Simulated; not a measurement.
Basis-set series for C2H7AlO (`CC[O][AlH2]`). The species carries charge 0 and has multiplicity 1. The structure was optimised at the PBE0-D4/def2-TZVP level. It is one conformer, not always the lowest.

```
functional       basis  functions  energy (Eh)  HOMO (eV)  LUMO (eV)
   PBE0-D4  def2-TZVPP        233   -397.88286      -8.02      -0.96
   PBE0-D4  def2-QZVPP        451   -397.89975      -8.03      -1.03
   ωB97M-V  def2-TZVPP        233   -398.08353     -10.35       0.62
   ωB97M-V  def2-QZVPP        451   -398.09989     -10.36       0.32
```

Q: Give the rows for def2-SVP. (Estimate.)

A: Computed: 
| functional | basis | functions | energy (Eh) | HOMO (eV) | LUMO (eV) |
| --- | --- | --- | --- | --- | --- |
| PBE0-D4 | def2-SVP | 95 | -397.61814 | -7.94 | -0.83 |
| ωB97M-V | def2-SVP | 95 | -397.81075 | -10.23 | 0.87 |

Positive LUMOs are unbound and depend on the basis.

Wall times of runs on this molecule (11 atoms): PBE0-D4/def2-SVP single point, 1.5 s; PBE0-D4/def2-TZVP vibrational analysis, 3.3 min. They ran on 2 threads (processor not recorded). The program was a development build.
